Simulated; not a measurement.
The numbers below are computed, except where a source is named.
Question: Ionisation of the nobelium ion No98+, [He] 2s2, to No99+, [He] 2s1, under several functionals. Dirac Kohn-Sham, spin-unpolarised, spherical densities, finite nucleus; a radial shooting solver on a logarithmic mesh with Libxc functionals. Known Delta-SCF values: Wu-Cohen GGA 42251 eV; RPBE 42255 eV; PBEsol 42241 eV. What does PBE give, and what is its highest occupied eigenvalue?

Answer: 42254 eV by Delta-SCF; the 2s1/2 eigenvalue is -42010 eV. NIST: 42100 eV (theoretical).

Beside tabulated values, note that spin-unpolarised runs miss the spin-polarisation part of the exchange energy of open shells.

Timing: 12 timed runs behind this took 0.02 to 0.03 s of wall time each (median 0.02 s), on one thread (processor not recorded).
